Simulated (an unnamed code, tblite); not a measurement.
Forces on Cu(NH3)2(NCS)2 (C₂H₆CuN₄S₂) at its r2SCAN-D4/def2-SVP geometry. Total charge 0; doublet.

The xTB rows come from tblite. No other spin state of charge 0 was run.

GFN1-xTB (tblite), largest force 1.49 eV/Å:

```xyz
15
positions Å, forces eV/Å
Cu   -0.072   -0.181   -0.056    0.168    0.430    0.133
N     0.562   -2.127    0.459    0.515   -1.085    0.290
H     1.271   -2.574   -0.126   -0.341    0.240    0.367
H    -0.155   -2.832    0.645    0.378    0.433   -0.091
H     1.000   -1.906    1.358   -0.210   -0.238   -0.522
N    -1.680   -0.685   -1.330   -1.000   -0.176   -0.677
H    -1.709    0.178   -1.879   -0.086   -0.531    0.271
H    -2.605   -0.819   -0.917    0.469    0.123   -0.255
H    -1.536   -1.451   -1.991   -0.038    0.438    0.371
N     0.303    1.352   -1.151    0.755    1.283    0.064
C     0.771    2.446   -0.988   -0.190   -0.431   -0.065
S     1.396    3.909   -0.820   -0.322   -0.698   -0.070
N     0.400    0.428    1.704    0.265    1.273    0.722
C     0.779    1.456    2.196   -0.147   -0.408   -0.191
S     1.276    2.806    2.896   -0.217   -0.652   -0.347
```

GFN2-xTB (tblite), largest force 1.95 eV/Å:

```
Cu 0.170 0.438 0.135
N 0.222 -0.654 0.321
H -0.205 0.322 0.064
H 0.069 0.307 -0.087
H -0.092 -0.026 -0.223
N -0.501 -0.089 -0.550
H 0.011 -0.181 0.155
H 0.360 0.100 0.070
H 0.120 0.175 0.238
N 0.747 1.784 0.280
C -0.411 -1.086 -0.004
S -0.423 -0.943 -0.168
N 0.635 1.671 0.785
C -0.386 -0.907 -0.610
S -0.317 -0.910 -0.405
```

PBE-D4/def2-TZVP (unnamed code), largest force 0.24 eV/Å:

```
Cu 0.023 0.064 0.021
N 0.104 -0.211 0.056
H 0.027 0.026 -0.053
H -0.068 0.012 -0.012
H 0.017 0.040 0.052
N -0.188 -0.030 -0.127
H 0.021 0.066 -0.024
H -0.022 0.003 0.067
H 0.056 -0.045 -0.003
N 0.045 0.076 -0.014
C -0.048 -0.082 -0.040
S 0.030 0.048 0.031
N 0.013 0.064 0.055
C -0.024 -0.095 -0.011
S 0.015 0.064 0.003
```

Wall time with 15 atoms in the input: PBE-D4/def2-TZVP single point in the unnamed code, 13 s on 4 threads, on Arm Neoverse V2. The hosts were shared, and the unnamed code was a development build.
